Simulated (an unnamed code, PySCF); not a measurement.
Molecule: GaP, net charge 0, triplet state. 
Coordinates optimised at B3LYP-D3(BJ)/def2-TZVP (unnamed code):
```xyz
2

Ga     0.0000     0.0000    -0.8088
P      0.0000     0.0000     1.6715
```
Charge 0, spin multiplicity 3.

Dipole moments at this geometry, in debye (magnitudes).

```
level              program  dipole (D)
-----------------  -------  ----------
SVWN5/def2-TZVPD     PySCF        1.26
PBE/def2-TZVPD     unnamed        1.32
B3LYP/def2-TZVPD   unnamed        1.47
PW6B95/def2-TZVPD    PySCF        2.93
MN15/def2-TZVPD      PySCF  (withheld)
CCSD(T)/def2-SVPD  unnamed  (withheld)
```

The PW6B95 and MN15 runs converged on a different triplet state, ³Π-like, with the degeneracy of the π orbitals lifted. SVWN5 gives the cylindrically symmetric ³Σ⁻ state, and the dipoles at the other levels are in line with it. The jump at PW6B95 therefore comes with a change of electronic state, not of functional alone.

Task: Some entries are withheld; supply them.

Result: 
- MN15/def2-TZVPD, dipole (D): 2.67
- CCSD(T)/def2-SVPD, dipole (D): 1.17
